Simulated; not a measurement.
Results of a calculation; reference values are marked as such.
Polarisability of the protactinium ion Pa+, [Rn] 5f2 7s2, at imaginary frequency. Level of theory: scalar-relativistic Kohn-Sham, PBE, spin-polarised, spherical densities, finite nucleus; open shells are filled with parallel spins first (spin-orbit coupling, left out, can overturn this in heavy ions); Fermi nuclear charge, rms radius 5.6995 fm (a radial shooting solver on a logarithmic mesh with Libxc functionals). Response by self-consistent Sternheimer equations with the Hartree and adiabatic LDA kernel, the relativistic mass of each level held fixed and spin-orbit coupling left out.

w (hartree),alpha1(iw) (bohr^3)
0.00266,85.79
0.0143,85.28
0.0360,82.55
0.0697,74.99
0.118,61.30
0.186,44.53
0.280,29.82
0.413,19.45
0.605,12.73
0.892,8.225
1.35,5.030
2.12,2.788
3.59,1.337
6.94,0.4943
17.5,0.1114

Static values: alpha1 = 85.81 bohr^3 (12.72 angstrom^3; uncoupled 177.3). C6 = 1150, triple-dipole C9 = 68810 atomic units. One-pole (London) frequency 4 C6 / (3 alpha1^2) = 0.208 hartree, against 0.353 for minus the highest occupied eigenvalue.

Timing: the run behind this needed 3.5 s of wall time on one thread (processor not recorded).
